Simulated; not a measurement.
The gradient vanishes at this geometry of PH5 (point group C4v).

```xyz
6

P      0.0000     0.0000    -0.0482
H      0.0000     0.0000     1.3409
H      1.4158     0.0000    -0.3232
H      0.0000     1.4158    -0.3232
H     -1.4158     0.0000    -0.3232
H      0.0000    -1.4158    -0.3232
```
Charge 0, spin multiplicity 1.

Task: Minimum or saddle, according to Hartree-Fock/def2-TZVP, restricted?

Result: First-order saddle, 506i cm⁻¹. Harmonic wavenumbers (cm⁻¹): 506i, 1132, 1132, 1201, 1431, 1431 (the lowest ones). The lowest imaginary mode moves mainly H4, H3, H6, H5. Stepping along it and relaxing lowers the energy by 3.21 kcal/mol: the bonds are kept, as the stereoisomer [H][P@TB15]([H])([H])([H])[H], in a shape that is trigonal bipyramidal (that point against this one: sorted bond angles differing by up to 38°), and the point group is then D3h (minimum).
